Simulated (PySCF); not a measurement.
Species: B(SMe2)F3, C₂H₆BF₃S.
SMILES: `CS(C)->B(F)(F)F`

The closed-shell ground state was solved at several levels (PySCF, density fitting, gas phase, non-relativistic). Isolated species at its PBE0-D3(BJ)/def2-SVP geometry, gas phase.

```tsv
level	basis functions	HOMO (eV)	LUMO (eV)	gap (eV)	dipole (D)
PBE0/pcSseg-1	156	-8.29	0.33	8.62	5.00
CAM-B3LYP/def2-SVPD	204	-9.62	0.77	10.39	5.05
```

Q: Estimate the row for B3LYP/pcSseg-1, a basis of 156 functions; the other rows only guide the guess.

A: HOMO -8.05 eV, LUMO 0.09 eV, gap 8.14 eV, dipole 4.95 D.

Q: Over all these levels, which gives the widest orbital gap and which the narrowest?

A: CAM-B3LYP/def2-SVPD (range-separated hybrid) has the widest, 10.39 eV, and B3LYP/pcSseg-1 (global hybrid, 20 % exact exchange) the narrowest, 8.14 eV. Functional and basis both differ between the two, so the spread mixes both effects.

Q: How far do the dipole and the HOMO energy spread over the levels?

A: The dipole runs from 4.95 to 5.05 D (mean 5.00 D) and the HOMO from -9.62 to -8.05 eV.

Wall-clock times with 13 atoms in the input: B3LYP/pcSseg-1 NMR shielding, 16 s; PBE0/pcSseg-1 NMR shielding, 23 s; TDDFT CAM-B3LYP/def2-SVPD, 58 s. They ran on one thread of Arm Neoverse V1. Each time covers all that its run computed. The hosts were shared, so the times are rough.
